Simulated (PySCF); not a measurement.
**Electron correlation in Po⁶⁹⁺ (polonium, charge +69)**

[Ne] 3s2 3p3, high-spin 4S determinant. All numbers are calculated (PySCF 2.14, no relativity, point nucleus, in an uncontracted even-tempered set (16 s from 22 bohr⁻², ratio 2.5; 10 p from 29 bohr⁻², ratio 2.5; 4 d from 110 bohr⁻², ratio 2.7; 4 f from 160 bohr⁻², ratio 2.7)). Frozen: 1s2; 13 electrons correlated; the 17 highest virtual orbitals of each spin left out.

```tsv
level	correlation energy (mhartree)
CCSD	-532.37
(T)	-0.53
CCSD(T)	-532.90
```

Diagnostics: T1 = 0.00012, D1 = 0.0004, largest double amplitude 0.018.

A non-relativistic calculation at this Z misses sizeable relativistic shifts. Spin-orbit coupling is strong in this species (close to jj coupling), so the high-spin LS determinant is a model state, not a physical level.

Cost of the coupled-cluster step: of the order of 50 core-seconds, for 13 correlated electrons.

Iterations:

```
CC2 = 0
CCSD nocc = (np.int64(8), np.int64(5)), nmo = (76, 76)
frozen orbitals [[0, 77, 78, 79, 80, 81, 82, 83, 84, 85, 86, 87, 88, 89, 90, 91, 92, 93], [0, 77, 78, 79, 80, 81, 82, 83, 84, 85, 86, 87, 88, 89, 90, 91, 92, 93]]
max_cycle = 100
direct = 0
conv_tol = 1e-08
conv_tol_normt = 1e-06
diis_space = 8
diis_start_cycle = 0
Init t2, MP2 energy = -0.51588059242702
Init E_corr(UCCSD) = -0.51588059242702
cycle = 1  E_corr(UCCSD) = -0.529448682382867  dE = -0.01356809  norm(t1,t2) = 0.00692912
cycle = 2  E_corr(UCCSD) = -0.531831119637069  dE = -0.00238243725  norm(t1,t2) = 0.00131655
cycle = 3  E_corr(UCCSD) = -0.532368128972836  dE = -0.000537009336  norm(t1,t2) = 0.000257916
cycle = 4  E_corr(UCCSD) = -0.532365774496718  dE = 2.35447612e-06  norm(t1,t2) = 4.75016e-06
cycle = 5  E_corr(UCCSD) = -0.532365776301704  dE = -1.80498616e-09  norm(t1,t2) = 1.76677e-08
UCCSD converged
E(UCCSD) = -14935.41561130014  E_corr = -0.5323657763017038
UCCSD(T) correction = -0.00053379074388563
```

At this charge a non-relativistic calculation is a model, useful for the Z dependence of the correlation energy.

Spin-orbit coupling is strong in this species, so the high-spin LS determinant is a model state.
